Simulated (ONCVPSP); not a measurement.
## Cutoff test, astatine (At), ONCV

- Element: astatine (At)
- Generator: ONCVPSP 4.0.1
- Type: optimised norm-conserving Vanderbilt (ONCV)
- Functional: PBE
- Relativity: scalar-relativistic
- Frozen core: [Kr] 4d10 4f14
- Valence charge: 25
- Reference configuration: 5s2 5p6 5d10 6s1.5 6p5.5
- Partial waves: 5s+6s: rc 1.20 bohr, ncon 3, nbas 6, qcut 11 1/bohr, 2 projectors; 5p+6p: rc 1.40 bohr, ncon 5, nbas 10, qcut 12.5 1/bohr, 2 projectors; 5d: rc 1.55 bohr, ncon 4, nbas 9, qcut 12 1/bohr, 2 projectors, debl 2.8 Ha
- Local potential: polynomial inside 1.05 bohr (lpopt 5, dvloc0 0 Ha)
- Core correction: Teter function, fcfact 4.75, rcfact 1.2

Q: For each optimised wave give the share of its norm inside rc, the residual kinetic energy above qcut (Ha) and the cutoffs (Ha) for errors of 10, 1, 0.1 and 0.01 mHa per electron.

A:

```
         wave  norm inside rc  residual KE  10 mHa  1 mHa  0.1 mHa  0.01 mHa
           5s           0.938      7.4e-06    38.2   46.2     52.7      59.7
           6s           0.091      2.8e-06    35.5   44.7     51.6      57.6
           5p           0.944      1.5e-07    41.7   52.8     61.1      67.9
           6p           0.063      5.3e-08    31.6   46.6     57.1      65.1
           5d           0.860      5.5e-09    25.8   32.8     39.5      45.5
d projector 2           0.053      1.8e-09    21.0   28.0     33.8      38.6
```

The occupied waves need 53 Ha and 61 Ha for 1 and 0.1 mHa.

Cost: the ONCVPSP run behind this took 4.9 s of wall time on one thread (processor not recorded).
